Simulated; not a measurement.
The numbers below are computed, except where a source is named.
Species: Bh14+. Configuration: [Rn] 5f7. Code: a radial shooting solver on a logarithmic mesh with Libxc functionals. Model: non-relativistic Kohn-Sham, LB94 model potential, spin-polarised, spherical densities, point nucleus; open shells are filled with parallel spins first (spin-orbit coupling, left out, can overturn this in heavy ions); relativity is left out, which matters for an element this heavy.

Normalised radial functions P(r) = r R(r), r in bohr:

r	5f up	6p down
0.001936	0.0000	0.0060
0.002582	0.0000	0.0102
0.003417	0.0000	0.0171
0.004557	0.0000	0.0287
0.006029	0.0001	0.0462
0.008042	0.0002	0.0735
0.01064	0.0005	0.1110
0.01419	0.0014	0.1606
0.01878	0.0038	0.2128
0.02504	0.0102	0.2522
0.03314	0.0255	0.2442
0.0442	0.0617	0.1489
0.05848	0.1346	-0.0410
0.07799	0.2707	-0.2671
0.1032	0.4691	-0.3490
0.1376	0.6909	-0.1260
0.1821	0.7846	0.2940
0.2429	0.5631	0.4760
0.3214	-0.0327	0.0616
0.4286	-0.8134	-0.5795
0.5672	-1.3055	-0.5519
0.7564	-1.2542	0.3059
1.001	-0.8011	1.0640
1.335	-0.3260	1.0321
1.766	-0.0812	0.5036
2.356	-0.0096	0.1135
3.117	-0.0005	0.0109

5f up: eigenvalue -336.73 eV, 1 radial node at r = 0.317 bohr, <r> = 0.703 bohr, 90 % of the charge inside 1.03 bohr. 6p down: eigenvalue -270.36 eV, 4 radial nodes at r = 0.0555, 0.150, 0.330, 0.693 bohr, <r> = 1.17 bohr, 90 % of the charge inside 1.63 bohr.

Timing: the calculation behind this took 0.18 s of wall time on one thread (processor not recorded).
